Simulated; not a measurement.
Molecule: SF2, net charge 0, triplet state. 
Coordinates optimised at B3LYP-D3(BJ)/def2-TZVP:
```
S
F 1 1.6781
F 1 1.6781 2 83.11
```
Charge 0, spin multiplicity 3.

Basis-set convergence of Hartree-Fock and MP2 correlation energies (hartree) with the program. Correlated levels leave the core frozen; radicals and triplets are spin-unrestricted; no spin-orbit term is included. Non-relativistic.

```tsv
basis	functions	E(HF)	E(corr, MP2)
cc-pV(D+d)Z	51	-596.27114	-0.49660
cc-pV(T+d)Z	99	-596.37118	-0.66582
cc-pV(Q+d)Z	174	…	…
```

Task: Some entries are withheld; supply them.

Result: 
- cc-pV(Q+d)Z, E(HF): -596.39563
- cc-pV(Q+d)Z, E(corr, MP2): -0.72867
